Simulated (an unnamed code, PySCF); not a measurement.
H$_{7}$GeN$_{3}$, singlet, geometry from GFN2-xTB, with bond 7-2 at 1.8 times its length. Base run: PySCF with CASSCF(2,3)/STO-3G.

PySCF was given this input:
```python
from pyscf import gto, scf, mcscf
import numpy

mol = gto.Mole()
mol.atom = '''
    Ge    0.005987   -0.031704    0.269337
    N    -0.476812    1.705805   -0.010715
    N     1.640189   -0.417935   -0.405186
    N    -1.103155   -1.167777   -0.637266
    H     0.089210   -0.195313    1.766171
    H    -1.238544    2.057631    0.549556
    H    -0.816707    2.138718   -1.745172
    H     2.375104    0.228261   -0.157123
    H     1.668439   -0.555213   -1.405846
    H    -2.069284   -1.187303   -0.342798
    H    -0.772411   -2.120510   -0.682291
'''
mol.basis = 'sto-3g'
mol.charge = 0
mol.spin = 0
mol.verbose = 3
mol.build()

mf = scf.RHF(mol)
mf.kernel()
mc = mcscf.CASSCF(mf, 3, 2)
mc.fix_spin_(ss=0.0)
mc.kernel()
occ = numpy.linalg.eigvalsh(mc.fcisolver.make_rdm1(mc.ci, mc.ncas, mc.nelecas))[::-1]
ss = mc.fcisolver.spin_square(mc.ci, mc.ncas, mc.nelecas)[0]
print('natural occupations', occ.round(4), ' <S^2>', round(ss, 4))
```

Programs used: unnamed code, PySCF; a row that names a program was run with it.

Variants of this job, named by their change:

```csv
change,ΔE vs base (kcal/mol),natural occupations,<S^2> of the state
base,0.000,1.69 0.31 0.00,0.00
"active space = 2 electrons, 4 orbitals",-0.010,1.69 0.31 0.00 0.00,0.00
conv_tol = 1e-5,0.001,1.69 0.31 0.00,0.00
"code = unnamed; correction = SC-NEVPT2, all electrons",-97.1,-,-
code = unnamed,0.012,-,-
"active space = 2 electrons, 2 orbitals",0.037,1.69 0.31,0.00
fix_spin_ = off,0.000,1.69 0.31 0.00,0.00
solver = newton,0.000,1.69 0.31 0.00,0.00
orbitals = fixed (CASCI); correction = SC-NEVPT2,…,…,0.00
"active space = 8 electrons, 7 orbitals",…,…,0.00
correction = SC-NEVPT2,-97.2,1.69 0.31 0.00,0.00
```

Question: What belongs in the gaps?

Answer: 
- orbitals = fixed (CASCI); correction = SC-NEVPT2, ΔE vs base (kcal/mol): -91.3
- orbitals = fixed (CASCI); correction = SC-NEVPT2, natural occupations: 1.86 0.14 0.00
- active space = 8 electrons, 7 orbitals, ΔE vs base (kcal/mol): -18.33
- active space = 8 electrons, 7 orbitals, natural occupations: 2.00 1.98 1.98 1.71 0.29 0.02 0.02

Active orbitals are taken around the Fermi level unless the row says otherwise; CASSCF can end in different local minima, and two programs can end on different orbitals. State-averaged rows give the lowest state.

The unnamed code warned in this series: the state or the total is in doubt.
